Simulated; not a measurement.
input.yaml

```yaml
crystal:
  periodic: [false, false, false]
  atoms:
    - { symbol: C, position_ang: [-1.1199, 0.5245, -1.1653] }
    - { symbol: In, position_ang: [0.3435, -0.9745, -0.8141] }
    - { symbol: Si, position_ang: [1.1752, -0.3278, 0.8261] }
    - { symbol: O, position_ang: [0.1673, -0.6371, 2.1015] }
    - { symbol: F, position_ang: [1.6011, 1.3039, 0.8158] }
    - { symbol: H, position_ang: [-1.1231, 1.6147, -0.7675] }
    - { symbol: H, position_ang: [-1.9604, 0.0113, -0.6766] }
    - { symbol: H, position_ang: [-1.3213, 0.632, -2.2754] }
    - { symbol: H, position_ang: [0.5993, -0.9501, -0.9803] }
    - { symbol: H, position_ang: [2.4305, -1.1205, 1.0763] }
    - { symbol: H, position_ang: [-0.7266, -0.1334, 1.8801] }
basis:
  gaussian: { orbitals: def2-SVP }
hamiltonian:
  xc: revpbe
relax:
  f_tol: 0.02
  max_steps: 50
output:
  orbitals: {}
```

Command:

```bash
$ dft run input.yaml --threads 2 --pin off --max-ram 3072MiB --backend cpu --events-out ev --progress --plain --runs-dir out
```

Hardware: 2 threads of Arm Neoverse V1 (shared host).

Roughly how long does this run take, and how much memory?

2.8 min, with a peak of 0.18 GiB, for 50 ionic steps.
